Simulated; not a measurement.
Values are calculated unless marked as measured or tabulated.
Ionisation ladder of plutonium, from Pu LXVII to Pu LXXXVIII. Each ion is in the ground configuration listed by NIST, and IE = E(next ion) - E(this ion). Code: a radial shooting solver on a logarithmic mesh with Libxc functionals. Model: scalar-relativistic Kohn-Sham, PBE, spin-unpolarised, spherical densities, point nucleus.

species      configuration  IE, Delta-SCF (eV)  -e(HOMO) (eV)  HOMO  IE, NIST (eV)    kind  error (eV)
Pu LXVII         [Ar] 3d10              7916.9         7833.6    3d           7830  theory       +86.9
Pu LXVIII         [Ar] 3d9              8095.2         8011.1    3d           7990  theory      +105.2
Pu LXIX           [Ar] 3d8              8274.9         8190.1    3d           8170  theory      +104.9
Pu LXX            [Ar] 3d7              8456.1         8370.6    3d           8360  theory       +96.1
Pu LXXI           [Ar] 3d6              8638.7         8552.4    3d           8540  theory       +98.7
Pu LXXII          [Ar] 3d5              8822.7         8735.7    3d           8710  theory      +112.7
Pu LXXIII         [Ar] 3d4              9008.0         8920.4    3d           9130  theory      -122.0
Pu LXXIV          [Ar] 3d3              9194.7         9106.4    3d           9310  theory      -115.3
Pu LXXV           [Ar] 3d2              9382.6         9293.7    3d           9520  theory      -137.4
Pu LXXVI          [Ar] 3d1              9571.8         9482.2    3d           9700  theory      -128.2
Pu LXXVII             [Ar]             10536.8        10459.7    3p          10230  theory      +306.8
Pu LXXVIII    [Ne] 3s2 3p5             10707.2        10629.5    3p          10390  theory      +317.2
Pu LXXIX      [Ne] 3s2 3p4             10878.0        10799.8    3p          10570  theory      +308.0
Pu LXXX       [Ne] 3s2 3p3             11048.9        10970.3    3p          10730  theory      +318.9
Pu LXXXI      [Ne] 3s2 3p2             11219.8        11140.8    3p          12060  theory      -840.2
Pu LXXXII     [Ne] 3s2 3p1             11390.2        11311.1    3p          12260  theory      -869.8
Pu LXXXIII        [Ne] 3s2             12724.9        12644.9    3s          12660  theory       +64.9
Pu LXXXIV         [Ne] 3s1             12895.9        12814.7    3s          12840  theory       +55.9
Pu LXXXV              [Ne]               27627          27412    2p          26480  theory     +1147.2
Pu LXXXVI     [He] 2s2 2p5               28092          27875    2p          26920  theory     +1171.7
Pu LXXXVII    [He] 2s2 2p4               28558          28339    2p          27400  theory     +1157.9
Pu LXXXVIII   [He] 2s2 2p3               29025          28805    2p          27840  theory     +1185.2

Reference values: NIST Atomic Spectra Database (exp. = measured, semi-emp. = semi-empirical, theory = theoretical value adopted there). The ionisation energy per charge of the ion left behind rises most, in proportion, at Pu LXXXV ([Ne]), from 153.52 to 325.03 eV. Spin polarisation and multiplet splitting are left out, so open shells lie too high by an amount that depends on their filling. Spin-orbit splitting is averaged out at the scalar-relativistic level.

Beside tabulated values, note that spin-unpolarised runs miss the spin-polarisation part of the exchange energy of open shells, and scalar-relativistic runs lack spin-orbit coupling.

Time and hardware: 23 timed runs behind this needed 0.06 to 0.12 s of wall time each (median 0.09 s), on one thread (processor not recorded).
